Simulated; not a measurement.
Au4+, configuration [Kr] 4d10 4f14 5s1.75 5p6 5d7 6p0.25 (fractional occupations, a model configuration). All-electron calculation, scalar-relativistic Kohn-Sham, SCAN, spin-polarised, spherical densities, finite nucleus; open shells are filled with parallel spins first (spin-orbit coupling, left out, can overturn this in heavy ions); meta-GGA in the generalised Kohn-Sham scheme; Fermi nuclear charge, rms radius 5.4371 fm. Program: a radial shooting solver on a logarithmic mesh with Libxc functionals.

Unscreened Slater integrals over Kohn-Sham orbitals (hartree). They are taken over the spin-up orbitals.

\begin{tabular}{lr}
integral & value \\ \hline
F0(6p,6p) & 0.35336 \\
F2(6p,6p) & 0.19491 \\
F0(6p,5d) & 0.42420 \\
F2(6p,5d) & 0.15221 \\
G1(6p,5d) & 0.061080 \\
G3(6p,5d) & 0.053800 \\
F0(6p,5p) & 0.43964 \\
F2(6p,5p) & 0.12087 \\
G0(6p,5p) & 0.022658 \\
G2(6p,5p) & 0.031292 \\
F0(6p,4f) & 0.46762 \\
F2(6p,4f) & 0.059424 \\
G2(6p,4f) & 0.014577 \\
G4(6p,4f) & 0.013678 \\
F0(5d,5d) & 0.66278 \\
F2(5d,5d) & 0.35039 \\
F4(5d,5d) & 0.23482 \\
F0(5d,5p) & 0.73818 \\
F2(5d,5p) & 0.37550 \\
G1(5d,5p) & 0.45678 \\
G3(5d,5p) & 0.28496 \\
F0(5d,4f) & 0.84736 \\
F2(5d,4f) & 0.20847 \\
F4(5d,4f) & 0.098740 \\
G1(5d,4f) & 0.067946 \\
G3(5d,4f) & 0.065130 \\
G5(5d,4f) & 0.052445 \\
F0(5p,5p) & 0.85408 \\
F2(5p,5p) & 0.46265 \\
F0(5p,4f) & 1.0497 \\
F2(5p,4f) & 0.32773 \\
G2(5p,4f) & 0.12350 \\
G4(5p,4f) & 0.10499 \\
F0(4f,4f) & 1.8363 \\
F2(4f,4f) & 0.91302 \\
F4(4f,4f) & 0.58163 \\
F6(4f,4f) & 0.42106 \\
\end{tabular}

Derived for the open shells (J is the average intra-shell exchange parameter used in DFT+U). 5d: Racah B = F2/49 - 5 F4/441 = 0.004488 hartree, C = 35 F4/441 = 0.01864 hartree, C/B = 4.15, F4/F2 = 0.670, J = (F2 + F4)/14 = 0.04180 hartree. 6p: J = F2/5 = 0.03898 hartree.

Cost: the calculation behind this needed 0.27 s (wall time) on one thread (processor not recorded).
